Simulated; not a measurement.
Fl, configuration [Rn] 5f14 6d9.75 7s2 7p2.25 (fractional occupations, a model configuration).

Calculated with a radial shooting solver on a logarithmic mesh with Libxc functionals: scalar-relativistic Kohn-Sham, PBE, spin-polarised, spherical densities, point nucleus; open shells are filled with parallel spins first (spin-orbit coupling, left out, can overturn this in heavy ions).

Energy parts (hartree):
| part | energy |
|---|---|
| total | -49435.7726 |
| kinetic | 68228.9093 |
| electron-nucleus | -134367.6860 |
| Hartree | 17412.4557 |
| exchange-correlation | -709.4515 |

Orbitals (lengths in bohr, moments of r in powers of bohr; r(90%) holds 90 % of the orbital's charge):
| orbital | occ. | eigenvalue (hartree) | <r^2> | r(90%) |
|---|---|---|---|---|
| 1s up | 1 | -7493.848 | 0.0001291 | 0.0180 |
| 1s down | 1 | -7493.848 | 0.0001291 | 0.0180 |
| 2s up | 1 | -1540.830 | 0.001877 | 0.0626 |
| 2s down | 1 | -1540.830 | 0.001877 | 0.0626 |
| 2p up | 3 | -1129.023 | 0.002035 | 0.0669 |
| 2p down | 3 | -1129.022 | 0.002035 | 0.0669 |
| 3s up | 1 | -414.4940 | 0.01232 | 0.153 |
| 3s down | 1 | -414.4935 | 0.01232 | 0.153 |
| 3p up | 3 | -305.2404 | 0.01527 | 0.172 |
| 3p down | 3 | -305.2399 | 0.01527 | 0.172 |
| 3d up | 5 | -243.9553 | 0.01310 | 0.164 |
| 3d down | 5 | -243.9548 | 0.01310 | 0.164 |
| 4s up | 1 | -119.5559 | 0.05511 | 0.316 |
| 4s down | 1 | -119.5552 | 0.05511 | 0.316 |
| 4p up | 3 | -84.37044 | 0.07160 | 0.362 |
| 4p down | 3 | -84.36977 | 0.07160 | 0.362 |
| 4d up | 5 | -61.07502 | 0.07735 | 0.382 |
| 4d down | 5 | -61.07428 | 0.07735 | 0.382 |
| 4f up | 7 | -39.77853 | 0.06958 | 0.373 |
| 4f down | 7 | -39.77782 | 0.06958 | 0.373 |
| 5s up | 1 | -31.67836 | 0.2113 | 0.611 |
| 5s down | 1 | -31.67687 | 0.2113 | 0.611 |
| 5p up | 3 | -19.95995 | 0.2899 | 0.719 |
| 5p down | 3 | -19.95864 | 0.2899 | 0.719 |
| 5d up | 5 | -11.41943 | 0.3703 | 0.822 |
| 5d down | 5 | -11.41796 | 0.3702 | 0.822 |
| 6s up | 1 | -6.09682 | 0.8563 | 1.23 |
| 6s down | 1 | -6.09251 | 0.8561 | 1.23 |
| 5f up | 7 | -3.64672 | 0.5242 | 1.01 |
| 5f down | 7 | -3.64446 | 0.5239 | 1.01 |
| 6p up | 3 | -2.87964 | 1.366 | 1.57 |
| 6p down | 3 | -2.87353 | 1.363 | 1.57 |
| 6d up | 5 | -0.66034 | 2.745 | 2.30 |
| 6d down | 4.75 | -0.64537 | 2.683 | 2.27 |
| 7s up | 1 | -0.61208 | 5.186 | 3.11 |
| 7s down | 1 | -0.57892 | 5.058 | 3.07 |
| 7p up | 2.25 | -0.14360 | 14.00 | 5.26 |
| 7p down | 0 | -0.09439 | 14.03 | 5.26 |

The highest occupied level is 7p up at -3.908 eV. The density falls to 0.001 e/bohr^3 at r = 4.87 bohr. Spin moment in Bohr magnetons: 2.5. Summed over all electrons, <r^2> = 93.87 bohr^2, which gives a Langevin (diamagnetic) susceptibility term of -74.3 x 10^-6 cm^3/mol.

Time and hardware: the calculation behind this took 0.41 s of wall time on one thread (processor not recorded).
